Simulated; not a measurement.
Results of a calculation; reference values are marked as such.
Isoelectronic series with 78 electrons, each ion in its NIST ground configuration. Code: a radial shooting solver on a logarithmic mesh with Libxc functionals. Model: scalar-relativistic Kohn-Sham, PBE, spin-polarised, spherical densities, point nucleus; open shells are filled with parallel spins first (spin-orbit coupling, left out, can overturn this in heavy ions). Total energies (hartree) and mean radii <r> (bohr) (* marks an orbital that is empty in some or all of the ions):

ion        configuration  E (hartree)  6s down*  5d down  6s up*   5d up
Pt     [Xe] 4f14 5d9 6s1  -18413.5333     2.966    1.695   2.902   1.703
Tl3+      [Xe] 4f14 5d10  -20243.8846     2.179    1.340   2.179   1.340
Po6+      [Xe] 4f14 5d10  -22184.7196     1.788    1.133   1.788   1.133
Fr9+      [Xe] 4f14 5d10  -24239.3084     1.542   0.9967   1.542  0.9967
Th12+     [Xe] 4f14 5d10  -26411.7310     1.365   0.8963   1.365  0.8963
Np15+     [Xe] 4f14 5d10  -28706.8139     1.228   0.8175   1.228  0.8175
Cm18+     [Xe] 4f14 5d10  -31130.2222     1.119   0.7533   1.119  0.7533
Es21+     [Xe] 4f14 5d10  -33688.6277     1.028   0.6995   1.028  0.6995
No24+     [Xe] 4f14 5d10  -36389.9559    0.9507   0.6536  0.9507  0.6536
Db27+     [Xe] 4f14 5d10  -39243.7379    0.8837   0.6138  0.8837  0.6138
Hs30+     [Xe] 4f14 5d10  -42261.6196    0.8249   0.5788  0.8249  0.5788

Cost: 11 timed runs behind this needed 0.39 to 0.43 s of wall time each (median 0.42 s), on one thread (processor not recorded).
